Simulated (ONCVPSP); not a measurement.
# Pseudopotential generation for neptunium (Np): ONCV, PBE, non-relativistic.

```json
{
  "Element": "Np",
  "Generator": "ONCVPSP 4.0.1",
  "Type": "optimised norm-conserving Vanderbilt (ONCV)",
  "Functional": "PBE",
  "Relativity": "non-relativistic",
  "Frozen core": "[Xe] 4f14 5d10",
  "Valence charge": "15",
  "Reference configuration": "5f5 6s2 6p6 7s2",
  "Partial waves": "6s+7s: rc 4.10 bohr, ncon 4, nbas 7, qcut 4.3 1/bohr, 2 projectors; 6p: rc 2.64 bohr, ncon 3, nbas 7, qcut 4.8 1/bohr, 1 projector; d scattering state at 0.12 Ha: rc 3.76 bohr, ncon 4, nbas 8, qcut 3.2 1/bohr, 2 projectors, debl 3.8 Ha; 5f: rc 1.38 bohr, ncon 4, nbas 9, qcut 12.4 1/bohr, local",
  "Local potential": "the f channel",
  "Core correction": "Teter function, fcfact 5.75, rcfact 1.35"
}
```

In the d channel the program set the typed energies aside and used -0.101, 3.699 Ha.

All-electron outer shells of the reference configuration (PBE, non-relativistic, ld1.x):

```
shell  level (eV)  outermost node (bohr)  outermost maximum (bohr)
   6s      -34.21                   0.87                      1.54
   6p      -20.57                   0.92                      1.68
   5f       -7.21                   0.42                      0.97
   7s       -3.19                   2.02                      4.23
```

Does the generator finish with these settings?

Yes, a potential is produced and its reference levels are reproduced.

Estimate the cutoffs (Ha) at which the residual kinetic energy of the hardest occupied pseudo-wave falls to 1 and 0.1 mHa per electron.

56 Ha and 64 Ha.

What does a ghost test show?

Ghosts flagged at negative energy: s at -247.7 eV, p at -149.3 eV, d at -43.1 eV; GHOST(+) flagged for s at 31.9 eV, d at 101.7 eV. A true bound ghost makes a file unfit for plane-wave use.

Which valence shell sets the plane-wave cutoff?

5f: 56 Ha for 1 mHa per electron, against 6 Ha for 6p.

Tests: 5f4 6s2 6p6 6d1 7s2; 5f4 6s2 6p6 6d1 7s1; 5f4 6s2 6p6 6d1 7s0; 5f3 6s2 6p6 7s0. Which has the largest error in its energy relative to the reference configuration, and how large is it?

5f3 6s2 6p6 7s0, with +305 meV (all-electron minus pseudo) on +82.14 eV.

The ONCVPSP run behind this took 8.6 s of wall time on one thread (processor not recorded).
